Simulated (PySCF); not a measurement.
NMR data sheet: C$_{4}$H$_{5}$Cl$_{2}$FSi

- Formula: C4H5Cl2FSi
- SMILES: CC#CC(Cl)(Cl)[SiH2]F
- Point group of the computed structure: C1
- Degrees of unsaturation: 2
- Carbon signals: 4
- Proton signals: 2

Numbering as in the mapped SMILES `[CH3:1][C:2]#[C:3][C:4]([Cl:5])([Cl:6])[SiH2:7][F:8]`; H(Xn) means a hydrogen on atom n.

Method: shielding tensors at PBE0/pcSseg-1 (GIAO), structure optimised with GFN2-xTB, in PySCF (equivalent nuclei averaged, isolated molecule, non-relativistic, one conformer).

Scale: ¹H (σ = 31.72 ppm), ¹³C (σ = 186.93 ppm), ²⁹Si (σ = 349.16 ppm) against TMS; ¹⁹F (σ = 170.95 ppm) against CFCl3 (reference shieldings calculated alike).

| carbon | δC, type | δH (multiplicity) | HMBC from (2–3 bonds) | span of the C tensor (ppm) |
| --- | --- | --- | --- | --- |
| C1 | 5.6, CH3 | 2.26 (s) | – | 22 |
| C2 | 104.8, C | – | H(C1) | 192 |
| C3 | 82.0, C | – | H(Si7), H(C1) | 277 |
| C4 | 75.0, C | – | H(Si7) | 58 |

Other nuclei:
```csv
atoms,nucleus,environment,δ (ppm),σ (ppm)
H(Si7),¹H,"hydrogen on a silicon bonded to C, F",4.83,26.88
F8,¹⁹F,fluorine bonded to Si,-204.1,375.0
Si7,²⁹Si,"silicon bonded to C, F, 2 H",-12.2,361.3
```

1. Carbon types of the structure: 3 × C, 1 × CH3, leaving 2 H on heteroatoms.
2. δC 104.8, 82.0: alkyne carbon; the triple bond shields along its axis, which puts it between sp3 and sp2 carbons.
3. δC 75.0: propargylic fully substituted sp3 carbon bonded to 2 Cl and Si; 2 electronegative neighbours deshield it.
4. δC 5.6: propargylic methyl carbon; aliphatic region, no heteroatom directly attached.
5. δH 4.83: hydrogen on a silicon bonded to C, F.
6. δH 2.26: hydrogen on a propargylic methyl carbon.

Carbons that carry Cl, above all several Cl atoms, come out too deshielded, partly because spin–orbit coupling is missing. Splittings by ¹⁹F in the carbon and heteronuclear signals aren't shown, as no couplings were computed. Shifts are as computed. Against solution values, carbons near 30 ppm lie about +3 ppm off and those near 130 ppm about +5 ppm; carbons on Cl a further +6 ppm. Of 1309 compounds with measured shifts, 239 miss one by over three times the rms of a fit or turn the order of signals round; such compounds aren't used in these exercises. Unscaled 19F shifts against computed CFCl3 carry errors that often reach 10 to 50 ppm. No couplings were computed; multiplicities are counted from neighbouring protons, with m where these are inequivalent, close in shift, in a saturated or five-membered ring or joined by F or P, and br s for small geminal =CH2 splittings.

Run time: the PBE0/pcSseg-1 NMR shielding run behind this (13 atoms in its input) needed 26 s of wall time on one thread of Arm Neoverse V2, with a peak memory of 0.81 GiB. The host was shared with other jobs.
